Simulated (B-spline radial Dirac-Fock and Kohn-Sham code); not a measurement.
## Magnetic form factor of the 4f shell of Ra³³⁺

System: the Ra³³⁺ ion, [Kr] 4d10 4f9.

Model: Dirac-Fock densities. Program: a B-spline atomic structure program. ⟨j_K⟩ is the integral of the 4f radial density with the spherical Bessel function j_K(4πsr), s = sin θ/λ.

Hund's rules give S = 5/2, L = 5, J = 15/2 for 4f9, so g = 1.333, and the dipole approximation is F = ⟨j0⟩ + C₂⟨j2⟩ with C₂ = (2 − g)/g = 0.500.

```
s (Å⁻¹)    ⟨j0⟩    ⟨j2⟩    ⟨j4⟩    ⟨j6⟩  F (dipole)
      0  1.0000  0.0000  0.0000  0.0000      1.0000
   0.05  0.9974  0.0010  0.0000  0.0000      0.9980
    0.1  0.9898  0.0041  0.0000  0.0000      0.9918
   0.15  0.9772  0.0091  0.0000  0.0000      0.9817
    0.2  0.9598  0.0159  0.0001  0.0000      0.9678
   0.25  0.9379  0.0245  0.0002  0.0000      0.9502
    0.3  0.9119  0.0346  0.0005  0.0000      0.9291
   0.35  0.8819  0.0460  0.0009  0.0000      0.9049
    0.4  0.8486  0.0585  0.0015  0.0000      0.8778
   0.45  0.8123  0.0718  0.0023  0.0001      0.8482
    0.5  0.7735  0.0858  0.0035  0.0001      0.8164
    0.6  0.6904  0.1144  0.0067  0.0003      0.7476
    0.7  0.6031  0.1424  0.0114  0.0006      0.6743
    0.8  0.5153  0.1681  0.0176  0.0012      0.5993
    0.9  0.4301  0.1900  0.0254  0.0021      0.5250
      1  0.3500  0.2072  0.0344  0.0036      0.4536
    1.1  0.2769  0.2193  0.0444  0.0056      0.3865
    1.2  0.2119  0.2260  0.0549  0.0081      0.3249
    1.4  0.1081  0.2249  0.0758  0.0152      0.2205
    1.6  0.0374  0.2083  0.0938  0.0243      0.1416
```

Radial moments of the shell: ⟨r²⟩ = 0.1390, ⟨r⁴⟩ = 0.03174, ⟨r⁶⟩ = 0.01085 in powers of bohr.

Values without a named source are computed, but for edge energies of neutral atoms, which are taken from tables.
